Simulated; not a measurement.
Results of a calculation; reference values are marked as such.
Cu IV, 26 electrons, occupied as [Ar] 3d8. Code: a radial shooting solver on a logarithmic mesh with Libxc functionals. Model: scalar-relativistic Kohn-Sham, PBE, spin-polarised, spherical densities, finite nucleus; open shells are filled with parallel spins first; Fermi nuclear charge, rms radius 3.8823 fm.

Local quantities along the radius. ELF = 1/(1 + alpha^2) is the electron localisation function; alpha = (tau - tau_W)/tau_unif compares the Pauli kinetic energy density with that of the uniform gas (summed over spins); -r V(r) is the screened charge that the Kohn-Sham potential of spin up presents (atomic units); r v_xc is r times the local exchange-correlation potential of spin up (hartree bohr). tau is taken from the large components.

r (bohr)    ELF    alpha  -r V(r)    r v_xc
0.003791  1.000  0.01870    28.62   -0.1287
0.004343  1.000  0.01938    28.55   -0.1406
0.004936  1.000  0.02018    28.49   -0.1531
0.00561   1.000  0.02118    28.41   -0.1670
0.006428  0.999  0.02251    28.32   -0.1834
0.007306  0.999  0.02406    28.22   -0.2004
0.00837   0.999  0.02613    28.10   -0.2201
0.009513  0.999  0.02858    27.98   -0.2404
0.01081   0.999  0.03168    27.83   -0.2622
0.01239   0.999  0.03593    27.66   -0.2869
0.01408   0.998  0.04115    27.47   -0.3116
0.016     0.998  0.04802    27.27   -0.3373
0.01833   0.997  0.05793    27.02   -0.3654
0.02083   0.995  0.07083    26.76   -0.3920
0.02387   0.992  0.09028    26.45   -0.4198
0.02713   0.987   0.1169    26.12   -0.4447
0.03083   0.976   0.1561    25.77   -0.4676
0.03533   0.954   0.2196    25.35   -0.4888
0.04015   0.911   0.3123    24.91   -0.5049
0.046     0.822   0.4652    24.41   -0.5178
0.05228   0.683   0.6812    23.88   -0.5260
0.05942   0.513   0.9746    23.32   -0.5313
0.06808   0.364    1.323    22.66   -0.5346
0.07737   0.293    1.553    21.99   -0.5396
0.08794   0.294    1.551    21.28   -0.5593
0.1007    0.370    1.306    20.50   -0.6107
0.1145    0.500    1.000    19.73   -0.6798
0.1312    0.649   0.7361    18.86   -0.7545
0.1491    0.750   0.5780    17.99   -0.8142
0.1695    0.802   0.4975    17.08   -0.8570
0.1942    0.808   0.4876    16.08   -0.8794
0.2207    0.758   0.5649    15.12   -0.8766
0.2508    0.621   0.7808    14.13   -0.8528
0.2873    0.390    1.251    13.05   -0.8133
0.3266    0.232    1.819    12.03   -0.7734
0.3741    0.208    1.953    10.95   -0.7810
0.4252    0.315    1.475    10.02   -0.8871
0.4833    0.513   0.9745    9.084   -0.9921
0.5537    0.684   0.6799    8.101    -1.083
0.6293    0.759   0.5635    7.221    -1.138
0.721     0.777   0.5360    6.371    -1.157
0.8195    0.753   0.5733    5.681    -1.136
0.9314    0.689   0.6717    5.109    -1.084
1.067     0.573   0.8638    4.625   -0.9990
1.213     0.424    1.165    4.273   -0.9001
1.378     0.270    1.643    4.001   -0.7917
1.579     0.144    2.443    3.785   -0.6794
1.795     0.071    3.621    3.641   -0.5900
2.056     0.030    5.647    3.543   -0.5215
2.337     0.012    8.951    3.481   -0.4727
2.656     0.004    15.18    3.416   -0.4132
3.043     0.001    29.53    3.325   -0.3247
3.459     0.000    62.51    3.232   -0.2323
3.931     0.000    152.4    3.151   -0.1506
4.504     0.000    468.3    3.086  -0.08576

On this mesh the ELF has minima near r = 0.077, 0.37 bohr, which separate the shells, and maxima near 0.19 (0.81), 0.72 (0.78).

Cost: the run behind this needed 0.23 s (wall time) on one thread (processor not recorded).
